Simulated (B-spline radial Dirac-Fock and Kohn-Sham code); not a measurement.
## What relativity does to the binding energies of Pu⁷⁹⁺

System: Pu⁷⁹⁺, [Ne] 3s2 3p3.

Both columns are ΔSCF binding energies of the configuration average from a radial finite-basis atomic code: non-relativistic Hartree-Fock with a point nucleus, and Dirac-Fock with a finite nucleus and the Coulomb interaction alone, averaged over the two j levels with weights 2j+1.

```
shell  Hartree-Fock (eV)  Dirac-Fock (eV)  shift (eV)  shift (%)
   1s           112967.8         130202.0   +17234.27     +15.26
   2s            25473.8          30496.5    +5022.61     +19.72
   3s            10624.7          12195.5    +1570.80     +14.78
   3p            10432.9          11143.8     +710.96      +6.81
```

Relativity binds 1s, 2s, 3s, 3p more strongly, among those listed most of all 2s in relative terms.

Values without a named source are computed, but for edge energies of neutral atoms, which are taken from tables.
